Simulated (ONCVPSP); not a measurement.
**Transferability test, ONCV potential for V (Z = 23)**

ONCVPSP 4.0.1 input, shortened (lines: element, Z, core and valence counts, functional; n l f; lmax; l rc ep ncon nbas qcut; lloc lpopt rc5 dvloc0; l nproj debl; icmod fcfact rcfact), PBE, scalar-relativistic:

```
  V 23.00    3    4        4      upf
    1    0    2.00
    2    0    2.00
    2    1    6.00
    3    0    2.00
    3    1    6.00
    3    2    3.00
    4    0    2.00
    2
    0    1.30    0.00    4    8    7.10
    1    0.95    0.00    4    9    9.30
    2    2.10    0.00    5    9    7.50
    4    5    0.95    0.00
    0    3    0.70
    1    1    2.60
    2    2    3.30
    1    0.40    0.00
```

Energies are relative to the spin-unpolarised reference configuration 3s2 3p6 3d3 4s2; without spin polarisation the order of configurations can differ from experiment. Not all tests gave a result: 1 of 4 tests not solved or not reliable.

```tsv
valence configuration	charge	ΔE all-electron (eV)	error AE − PS (meV)
3s2 3p6 3d3 4s1	+1	7.735	+0.5
3s2 3p6 3d3 4s0	+2	22.031	+1.3
3s2 3p6 3d2 4s0	+3	50.928	+87
```

Levels in the configuration 3s2 3p6 3d3 4s1:

```tsv
level	all-electron (eV)	pseudo (eV)
3s	-77.835	-77.867
3p	-51.651	-51.671
3d	-12.633	-12.653
4s	-10.901	-10.899
```

Note: ghosts flagged at negative energy: s at -7041.7 eV; GHOST(+) flags only above 600 eV. A true bound ghost makes a file unfit for plane-wave use.

The ONCVPSP run behind this needed 3.6 s (wall time) on one thread (processor not recorded).
